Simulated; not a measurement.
A set of 12 reactions (ligand exchange), with CCSD(T)/CBS values in kJ/mol:

| reaction | ΔE |
| --- | --- |
| `OB1O[SiH2]1` + H–F → `FB1O[SiH2]1` + H₂O | -7.9 |
| `BC[SiH](N)Cl` + H–F → `BC[SiH](F)Cl` + NH₃ | -78.9 |
| `CC(C)N(C)[SiH2]Cl` + `O[SiH2]S` → `O[SiH2]S[SiH2]Cl` + `CNC(C)C` | -1.5 |
| `[SiH3][InH2]` + `[OH][Al]([SH])[Cl]` → `[SiH3][O][Al]([SH])[Cl]` + `[InH3]` | -74.4 |
| `[CH3][GeH2][CH](F)F` + H–F → `[CH3][GeH2][F]` + `FCF` | -96.6 |
| `C[CH2][Sn][Br]` + HCl → `[Cl][Sn][Br]` + `CC` | -165.7 |
| `[SiH3][O][In]([SH])[Cl]` + `[OH][GeH]([OH])[OH]` → `[OH][GeH]([OH])[O][SiH3]` + `[OH][In]([SH])[Cl]` | 0.7 |
| `[SiH3][SnH3]` + `CB(N)O` → `CB(N)O[SiH3]` + `[SnH4]` | -58.4 |
| `C=C[SiH2][SiH2]O` + `O=CO` → `O=CO[SiH2][SiH2]O` + `C=C` | -91.6 |
| `BN([SiH3])CC` + `CN[SiH2][SiH3]` → `BN(C)[SiH2][SiH3]` + `CCN[SiH3]` | -6.4 |
| `NB([SiH3])C[SiH3]` + `[OH][GaH][Br]` → `[SiH3][O][GaH][Br]` + `CB(N)[SiH3]` | -91.9 |
| `F[SiH2][SiH]1C[SiH2]1` + `CO[SiH](F)S` → `CO[SiH](F)S[SiH2]F` + `C1[SiH2][SiH2]1` | -65.8 |

Calculated with an electronic-structure code (gas phase, PBE0-D4/def2-TZVP geometries, no zero-point term in ΔE). CBS: MP2 limit from def2 TZ/QZ plus the TZ coupled-cluster correction, frozen cores. This one scheme is used for every species. Functionals use def2-TZVPP. B3LYP here is the variant with VWN-RPA as its local correlation; programs differ in this. Elements past krypton have def2 core potentials. For Br, Ga, Ge, In, Sn outer-core shells are correlated without core-valence functions, which leaves a few kJ/mol of doubt a bond. Scalar relativity is left out up to krypton. Each species was taken in one conformer, which may not be the lowest.

(1) Give the mean, mean absolute and largest difference (level minus CCSD(T)/CBS, kJ/mol) for: PBE-D4, B3LYP-D4, ωB97X-V, ωB97M-V, B2PLYP, PBE, r2SCAN, PBE0, MP2/def2-TZVPP, SCS-MP2/def2-TZVPP, CCSD/def2-TZVPP, CCSD(T)/def2-TZVPP, HF/def2-QZVPP, HF/CBS(def2). (Best estimate.)

The largest T1 diagnostic in the set is 0.016, for `O=CO` (customary mark 0.02).

CCSD(T)/CBS is a level of theory with its own doubt, and the functionals carry their triple-zeta basis error, so these figures describe this set and don't rank the functionals.

## Answers

(1) Computed: 
```tsv
level	mean	mean absolute	largest
PBE-D4	5.4	8.6	21.3
B3LYP-D4	-3.0	3.8	-12.5
ωB97X-V	-2.4	2.8	-9.0
ωB97M-V	-2.3	2.7	-5.4
B2PLYP	-4.1	4.6	-12.9
PBE	4.6	9.3	23.1
r2SCAN	-2.5	4.2	-14.7
PBE0	2.3	6.8	13.9
MP2/def2-TZVPP	-0.7	3.2	-7.1
SCS-MP2/def2-TZVPP	-3.6	4.7	-12.6
CCSD/def2-TZVPP	-1.3	3.6	-7.6
CCSD(T)/def2-TZVPP	0.2	2.6	7.4
HF/def2-QZVPP	-15.5	16.0	-40.6
HF/CBS(def2)	-15.7	16.2	-40.9
```

Wall times of runs on species here (2 to 19 atoms): PBE-D4/def2-TZVPP single point (46 runs), 0.2 to 9.5 s each on 2 to 4 threads, plus one NVIDIA H100 GPU for 3 of the runs; B97M-V/def2-TZVPP single point (35 runs), 0.45 to 22 s each on 2 to 4 threads, plus one NVIDIA H100 GPU for one of the runs; MP2/def2-QZVPP single point (34 runs), 3.3 to 62 s each on 2 to 4 threads, plus one NVIDIA H100 GPU for 6 of the runs; PBE0-D4/def2-TZVP vibrational analysis (34 runs), 0.8 s to 7.2 min each on 2 to 4 threads. They ran on various AMD EPYC, Arm Neoverse and Intel Xeon processors (where recorded). Some hosts and some GPUs were shared, and the program was a development build.
